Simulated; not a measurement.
Gas-phase electronic energies from the program, PBE0-D4/def2-TZVP geometries. CBS: MP2 limit from def2 TZ/QZ plus the TZ coupled-cluster correction, frozen cores. Functionals use def2-TZVPP. B3LYP here is the variant with VWN-RPA as its local correlation; programs differ in this. Each species was taken in one conformer, which may not be the lowest.

Reaction (substitution at a C–O bond): `[SiH3]BOCS` + `[SiH3][SiH2]S` → `[SiH3][SiH2]SCS` + `OB[SiH3]`

`[SiH3]BOCS`:

```xyz
12

Si    0.364    2.396   -0.091
B    -0.167    0.497   -0.544
O     0.384   -0.522    0.144
C     0.027   -1.865   -0.108
S    -1.209   -2.497    1.036
H    -0.845    3.173    0.305
H     1.362    2.483    1.009
H     0.935    3.061   -1.298
H    -0.957    0.239   -1.419
H    -0.417   -1.968   -1.102
H     0.934   -2.465   -0.046
H    -0.410   -2.534    2.115
```

`[SiH3][SiH2]S`:

Cartesian coordinates in Å:
```
Si -0.365 -0.457 1.436
Si -0.131 0.491 -0.688
S 1.533 -0.500 -1.605
H -0.614 -1.918 1.317
H -1.514 0.176 2.138
H 0.871 -0.236 2.231
H -1.370 0.296 -1.489
H 0.117 1.955 -0.584
H 1.474 0.193 -2.755
```

`[SiH3][SiH2]SCS`:

Cartesian coordinates in Å:
```
Si -1.591 0.781 1.134
Si -0.915 -1.123 -0.060
S 0.286 -0.737 -1.796
C 1.861 -0.315 -1.008
S 1.816 0.994 0.233
H -1.477 1.991 0.278
H -3.022 0.627 1.525
H -0.789 0.962 2.371
H -2.101 -1.814 -0.634
H -0.182 -2.071 0.827
H 2.265 -1.186 -0.489
H 2.545 -0.052 -1.814
H 1.304 1.943 -0.568
```

`OB[SiH3]`:

Z-matrix (Å, degrees):
```
Si
B 1 2.027
H 1 1.492 2 109.6
H 1 1.488 2 113.7 3 -121.5
H 1 1.492 2 109.6 3 117.0
O 2 1.350 1 119.4 3 121.3
H 2 1.206 1 121.4 3 -58.6
H 6 0.962 2 113.7 1 -180.0
```

| level | ΔE (kJ/mol) | difference from CCSD(T)/CBS |
| --- | --- | --- |
| ωB97M-V | -30.2 | 2.3 |
| B2PLYP | -22.1 | 10.4 |
| r2SCAN | -26.7 | 5.8 |
| B3LYP | -14.9 | 17.6 |
| HF/def2-TZVPP | -5.8 | 26.7 |
| MP2/def2-TZVPP | -36.0 | -3.5 |
| CCSD/def2-TZVPP | -22.2 | 10.3 |
| HF/def2-QZVPP | -5.2 | 27.3 |
| SCS-MP2/def2-QZVPP | -31.9 | 0.6 |
| MP2/CBS(def2) | -42.6 | -10.1 |
| CCSD(T)/CBS | -32.5 | 0 |

Largest T1 diagnostic among the species: 0.014.

The D4 term adds −13.4 kJ/mol with B3LYP and −7.2 kJ/mol with PBE0; it sums over pairs of atoms, weighted by their polarisabilities, and B3LYP, whose exchange is more repulsive, gets the larger term. In def2-TZVPP, CCSD(T) changes the Hartree–Fock value by −20.0 kJ/mol (the triples alone add −3.7 kJ/mol) and MP2 changes it by −30.1 kJ/mol.

CCSD(T)/CBS has its own doubt, a few kJ/mol and more with outer-core shells, so smaller differences from it don't rank the levels.

Wall-clock times of runs on species here (8 to 13 atoms): PBE0-D4/def2-TZVPP single point (4 runs), 1.9 to 4.2 s each; B97M-V/def2-TZVPP single point (3 runs), 7 to 11 s each; wB97M-V/def2-TZVPP single point (4 runs), 8 to 14 s each; PBE0-D4/def2-TZVP relaxation (4 runs), 16 to 55 s each; PBE0-D4/def2-TZVP vibrational analysis (3 runs), 57 s to 3.2 min each; CCSD(T)/def2-TZVPP single point (4 runs), 23 s to 5.9 min each. They ran on 2 to 4 threads of Arm Neoverse V1 or Intel Xeon Platinum 8581C. The hosts were shared, so the times are rough. The program was a development build.
